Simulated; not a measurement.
Isolated molecules relaxed with PBE0-D4/def2-TZVP; ΔE leaves out vibrations. CCSD(T)/CBS is the MP2 limit (def2-TZVPP, def2-QZVPP) plus CCSD(T) − MP2 in def2-TZVPP, frozen cores. Functionals use def2-TZVPP. B3LYP here is the variant with VWN-RPA as its local correlation; programs differ in this. One conformer a species, not always the lowest.

`BC(B)C` + `C[SiH2]N(C)[SiH3]` → `BN([SiH3])[SiH2]C` + `BC(C)C`  (redistribution)

| level | ΔE (eV) |
| --- | --- |
| B97M-V | -1.50 |
| B3LYP-D4 | -1.51 |
| r2SCANh | -1.51 |
| r2SCAN0 | -1.52 |
| RPA@PBE/def2-TZVPP | -1.53 |
| MP2/def2-TZVPP | -1.57 |
| CCSD/def2-TZVPP | -1.55 |
| CCSD(T)/def2-TZVPP | -1.55 |

(1) What does CCSD(T)/CBS give? (Best estimate.)

Largest T1 diagnostic among the species: 0.012.

## Answers

(1) The program gave: -1.54 eV. The listed levels differ from it by 0.04, 0.03, 0.03, 0.02, 0.01, -0.03, -0.01, -0.01 eV.

At CCSD(T), def2-SVP lies −0.08 eV from the extrapolated value and def2-TZVPP −0.01 eV. From BLYP to BHLYP (50 % exact exchange), in def2-TZVPP and without D4, ΔE moves by −0.05 eV.

CCSD(T)/CBS has its own doubt, a few kJ/mol and more with outer-core shells, so smaller differences from it don't rank the levels.

Wall times of runs on species here: CCSD(T)/def2-TZVPP single point (4 runs), 5.5 s to 9.4 min each. They ran on 2 threads of AMD EPYC 7R13 or Arm Neoverse V1 (where recorded), plus one NVIDIA H100 GPU for 2 of the runs. Some shared hosts and GPUs; development build.
